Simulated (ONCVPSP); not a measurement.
## U: one change to an ONCV potential, before and after

U, optimised norm-conserving Vanderbilt (ONCV), made with ONCVPSP 4.0.1 (LDA (Perdew-Zunger), scalar-relativistic). Core [Xe] 4f14 5d10, reference 5f3 6s2 6p6 6d1 7s2. Waves: 6s+7s: rc 2.60 bohr, ncon 5, nbas 8, qcut 5 1/bohr, 2 projectors; 6p: rc 2.55 bohr, ncon 3, nbas 7, qcut 6 1/bohr, 2 projectors, debl 0.6 Ha; 6d: rc 4.00 bohr, ncon 4, nbas 8, qcut 3.2 1/bohr, 2 projectors, debl 0.8 Ha; 5f: rc 2.05 bohr, ncon 5, nbas 9, qcut 9.8 1/bohr, 2 projectors, debl 1.4 Ha. Local part: polynomial inside 1.35 bohr (lpopt 5, dvloc0 0 Ha). Core correction: Teter function, fcfact 3.5, rcfact 1.3.

In the p channel the program set the typed energies aside and used -0.859, 0.250 Ha.

Change: local potential polynomial inside 1.35 bohr (lpopt 5, dvloc0 2 Ha).

Cutoffs: the cutoffs (Ha) at which the residual kinetic energy of the hardest occupied pseudo-wave falls to 1 and 0.1 mHa per electron; they do not see the model core or the augmentation charge, which bear on the density cutoff. Errors are all-electron minus pseudo energies relative to the spin-unpolarised reference configuration.

Q: What does the change do?

A: The potential gets neither clearly harder nor softer (34 Ha and 39 Ha → 34 Ha and 39 Ha); both files keep a bound ghost (s); the lowest positive-energy flag moves from d at 12.2 eV to d at 31.8 eV; the errors of the 3 common tests hardly move; the range in which the p phases agree widens (upper end 1.0 → 2.1).

| quantity | base | changed |
| --- | --- | --- |
| cutoff, loose | 34 Ha | 34 Ha |
| cutoff, tight | 39 Ha | 39 Ha |
| bound ghosts | s | s |
| GHOST(+) flags under 300 eV | d at 12.2 eV, p at 32.7 eV | d at 31.8 eV, p at 61.7 eV |
| tests with a reliable result | 3 of 4 | 3 of 4 |
| error for 5f3 6s2 6p6 6d1 7s1, meV [ΔE 6.93 eV] | -4.6 | -4.9 |
| error for 5f3 6s2 6p6 6d1 7s0, meV [ΔE 19.28 eV] | -15 | -17 |
| error for 5f3 6s2 6p6 6d1 7s0 7p1, meV [ΔE 11.05 eV] | -8.8 | -10 |
| s: phases at 2.64 bohr within 0.05 rad from the reference energy up to (Ha; the scan ends near 5) | 3.8 | 3.9 |
| p: phases at 2.58 bohr within 0.05 rad from the reference energy up to (Ha; the scan ends near 5) | 1.0 | 2.1 |
| d: phases at 4.07 bohr within 0.05 rad from the reference energy up to (Ha; the scan ends near 5) | 2.1 | 2.1 |
| f: phases at 2.08 bohr within 0.05 rad from the reference energy up to (Ha; the scan ends near 5) | to the end of the scan | to the end of the scan |
| rms error of d²Exc/dni dnj with the model core, mHa | 2.48 | 2.49 |

 A true bound ghost makes a file unfit for plane-wave use even where its test errors are small: the radial tests pick states by their node count and pass the ghost by.

The phases are scanned on a grid, which can step over a narrow ghost, so a range of agreement may be shorter than given.

Of two timed runs behind this, the shorter took 4.4 s of wall time and the longer 4.5 s, on one thread (processor not recorded).
